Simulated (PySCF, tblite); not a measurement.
Isomers of C7H8N (doublet state), one GFN2-xTB conformer each. Single-point energies are computed at B3LYP/pcH-1 (PySCF, gas phase, no added dispersion term), electronic only. GFN2-xTB treats the open shell by occupation alone, and not every SCF solution was tested for stability.

```json
{"SMILES": "C/N=C/[C]1C=CC=C1", "GFN2-xTB relative energy (kcal/mol)": "0.0"}
{"SMILES": "C=[C]Cn1cccc1", "GFN2-xTB relative energy (kcal/mol)": "16.4"}
{"SMILES": "N#C[C@@H]1C[CH]C=CC1", "GFN2-xTB relative energy (kcal/mol)": "0.2"}
{"SMILES": "C#C[C@H]1[CH]C=NCC1", "GFN2-xTB relative energy (kcal/mol)": "22.2"}
{"SMILES": "C#C[C@@H]1C=CCN1[CH2]", "GFN2-xTB relative energy (kcal/mol)": "42.0"}
{"SMILES": "N#C[C]1CC=CCC1", "GFN2-xTB relative energy (kcal/mol)": "2.1"}
```

Conformers: `[CH3:1]/[N:2]=[CH:3]/[C:4]1[CH:5]=[CH:6][CH:7]=[CH:8]1` (doublet state) with N2–C3–C4–C5 180°; `[CH2:1]=[C:2][CH2:3][n:4]1[cH:5][cH:6][cH:7][cH:8]1` (doublet state) with C1–C2–C3–N4 0°, C2–C3–N4–C5 -85°; `[N:1]#[C:2][C@@H:3]1[CH2:4][CH:5][CH:6]=[CH:7][CH2:8]1` (doublet state) with C2–C3–C4–C5 -176°, C3–C4–C5–C6 27°, C4–C5–C6–C7 1°, C6–C7–C8–C3 -27°; `[CH:1]#[C:2][C@H:3]1[CH:4][CH:5]=[N:6][CH2:7][CH2:8]1` (doublet state) with C2–C3–C4–C5 96°, C3–C4–C5–N6 -4°, C5–N6–C7–C8 23°, N6–C7–C8–C3 -51°; `[CH:1]#[C:2][C@@H:3]1[CH:4]=[CH:5][CH2:6][N:7]1[CH2:8]` (doublet state) with C6–N7–C8–H -32° and -176°; `[N:1]#[C:2][C:3]1[CH2:4][CH:5]=[CH:6][CH2:7][CH2:8]1` (doublet state) with C2–C3–C4–C5 -144°, C3–C4–C5–C6 -3°, C5–C6–C7–C8 -22°, C6–C7–C8–C3 49°.

Task: What does B3LYP/pcH-1 give for the same structures?

Result: 
| SMILES | B3LYP/pcH-1 E (Eh) | B3LYP/pcH-1 (kcal/mol) | GFN2-xTB (kcal/mol) | point group |
| --- | --- | --- | --- | --- |
| N#C[C@@H]1C[CH]C=CC1 | -326.27237 | 0.0 | 0.2 | Cs |
| N#C[C]1CC=CCC1 | -326.26513 | 4.5 | 2.1 | C1 |
| C/N=C/[C]1C=CC=C1 | -326.25209 | 12.7 | 0.0 | Cs |
| C=[C]Cn1cccc1 | -326.21576 | 35.5 | 16.4 | Cs |
| C#C[C@H]1[CH]C=NCC1 | -326.20369 | 43.1 | 22.2 | C1 |
| C#C[C@@H]1C=CCN1[CH2] | -326.17076 | 63.8 | 42.0 | C1 |

GFN2-xTB puts C/N=C/[C]1C=CC=C1 lowest instead; measured from each level's own lowest isomer, the values differ by up to 21.8 kcal/mol (C#C[C@@H]1C=CCN1[CH2]: 42.0 against 63.8). Neighbours under 5.0 kcal/mol apart (N#C[C@@H]1C[CH]C=CC1 and N#C[C]1CC=CCC1) can change places with a better method, another conformer or zero-point energy.

Task: What happens when harmonic zero-point energies from GFN2-xTB frequencies are added?

Result: 
| SMILES | ZPE (kcal/mol) | electronic (kcal/mol) | with ZPE (kcal/mol) |
| --- | --- | --- | --- |
| N#C[C@@H]1C[CH]C=CC1 | 80.4 | 0.0 | 0.0 |
| N#C[C]1CC=CCC1 | 80.5 | 4.5 | 4.7 |
| C/N=C/[C]1C=CC=C1 | 78.4 | 12.7 | 10.7 |
| C=[C]Cn1cccc1 | 79.0 | 35.5 | 34.2 |
| C#C[C@H]1[CH]C=NCC1 | 79.4 | 43.1 | 42.1 |
| C#C[C@@H]1C=CCN1[CH2] | 77.7 | 63.8 | 61.1 |

The zero-point energies span 2.8 kcal/mol. The order is unchanged.

Task: As an exercise, what shares would exp(−E/RT) give at 1000 K from these electronic energies alone (no entropy, no degeneracies)?

Result: RT = 1.987 kcal/mol: N#C[C@@H]1C[CH]C=CC1 90.6 %, N#C[C]1CC=CCC1 9.2 %, C/N=C/[C]1C=CC=C1 0.2 %, C=[C]Cn1cccc1 under 0.1 %, C#C[C@H]1[CH]C=NCC1 under 0.1 %, C#C[C@@H]1C=CCN1[CH2] under 0.1 %.

Wall times with 16 atoms in the input: PySCF (6 runs), 56 to 84 s each. They ran on one thread of various AMD EPYC, Arm Neoverse and Intel Xeon processors. The times give a sense of scale. The hosts were shared with other jobs.
